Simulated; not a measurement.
The numbers below are computed, except where a source is named.
The mean radii <r> (bohr) of the occupied orbitals of an atom or ion are listed with their occupations. Level of theory: Dirac Kohn-Sham, PBE, spin-unpolarised, spherical densities, finite nucleus; Fermi nuclear charge, rms radius of each element as measured or else 0.836 A^(1/3) + 0.57 fm (a radial shooting solver on a logarithmic mesh with Libxc functionals).

| orbital | occ. | <r> |
|---|---|---|
| 1s1/2 | 2 | 0.01240 |
| 2s1/2 | 2 | 0.05117 |
| 2p1/2 | 2 | 0.04100 |
| 2p3/2 | 4 | 0.05209 |
| 3s1/2 | 2 | 0.1336 |
| 3p1/2 | 2 | 0.1249 |
| 3p3/2 | 4 | 0.1448 |
| 3d3/2 | 4 | 0.1244 |
| 3d5/2 | 6 | 0.1301 |
| 4s1/2 | 2 | 0.2885 |
| 4p1/2 | 2 | 0.2856 |
| 4p3/2 | 4 | 0.3236 |
| 4d3/2 | 4 | 0.3178 |
| 4d5/2 | 6 | 0.3288 |
| 4f5/2 | 6 | 0.3122 |
| 4f7/2 | 8 | 0.3175 |
| 5s1/2 | 2 | 0.5855 |
| 5p1/2 | 2 | 0.6024 |
| 5p3/2 | 4 | 0.6768 |
| 5d3/2 | 4 | 0.7296 |
| 5d5/2 | 6 | 0.7521 |
| 6s1/2 | 2 | 1.133 |
| 6p1/2 | 1 | 1.195 |
| 5f5/2 | 3 | 0.8883 |

Name the element and its charge. Open shells, if any, fill j = l - 1/2 first.

Answer. Z = 98, californium, charge +14: Cf14+ in [Hg] 5f3 6p1. The 1s radius gives Z: for a bare nucleus <r> = (2 gamma + 1)/(2Z) with gamma = sqrt(1 - (Z/c)^2), 0.01223 bohr for Z = 98, and screening makes it slightly larger (0.01240 here). The occupations add up to 84, and the charge is Z minus that.

Time and hardware: the run behind this took 0.18 s of wall time on one thread (processor not recorded).
